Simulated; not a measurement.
## Which is lower?

The two ends of one reaction step of CH4NOSi, doublet (PBE0-D4/def2-TZVP).

A:

```
8
angstrom
H 0.4812 -1.6140 -0.4986
O -0.0517 -1.0810 0.0990
Si 0.6333 0.3377 0.7057
C -1.5290 -0.3906 -1.3314
N -1.9857 0.6319 -1.6366
H -0.4518 1.0066 1.4459
H 1.1642 1.1729 -0.3949
H 1.7395 -0.0635 1.6111
```

B:

```xyz
8
angstrom
H -1.2871 -0.5874 -1.2017
O -0.1814 -0.0126 0.4762
Si 1.1291 0.5845 1.3012
C -1.8249 -0.8656 -2.0906
N -2.3947 -1.1606 -3.0405
H 0.7848 0.9542 2.6956
H 1.7719 1.7159 0.5889
H 2.0022 -0.6282 1.2710
```

Program: an electronic-structure code. Basis: def2-TZVPP. Cores are frozen in the correlated methods; orbitals are unrestricted. B3LYP uses VWN-RPA correlation.

Question: Which structure is lower at CCSD(T), and by how much? (Judge from chemistry; the value comes from the calculation.)

Answer: Computed: B, by 41.6 kJ/mol (electronic energy, against the other). By their contacts, A is a complex of SiH₄O ([OH][SiH3]) + CN and B is a complex of SiH₃O ([O][SiH3]) + HCN ([CH][N]).

Question: Do the other methods give the same order? (A judgement: the text doesn't fix the answer.)

Answer: By the calculation: Not all: SPW92 gives the other order.

```
      method  E(B) − E(A) (kJ/mol)
       SPW92                   0.2
      PBE-D4                 -25.4
     BLYP-D4                 -32.9
   r2SCAN-D4                 -32.5
      B97M-V                 -48.3
     PBE0-D4                 -42.2
    B3LYP-D4                 -44.8
  r2SCAN0-D4                 -47.1
    BHLYP-D4                 -70.7
CAM-B3LYP-D4                 -49.0
     wB97X-V                 -48.7
     wB97M-V                 -48.0
      B2PLYP                 -42.7
    PBE-QIDH                 -47.2
  RPA on PBE                 -38.4
          HF                -112.8
         MP2                 -77.3
        CCSD                 -52.5
     CCSD(T)                 -41.6
```

The T1 diagnostic stays at or below 0.046. ⟨S²⟩ of the unrestricted Hartree–Fock references: 0.76 to 1.03 (a pure state has 0.75). The T1 diagnostic is large here, which may signal multireference character or strong orbital relaxation, so CCSD(T) is less sure. The unrestricted reference is spin-contaminated, which hurts MP2 most.

Labels in which every atom is bracketed show which atoms are joined, not bond orders.

For scale, one of the runs: CCSD(T)/def2-TZVPP, 191 basis functions, launched by `dft run in.yaml --threads 4 --pin off --events-out ev --progress --plain --max-ram 9574MiB`. Hardware: 4 CPU threads of an Intel Xeon, shared host. Wall time 3.3 min; peak host memory 5.5 GiB.
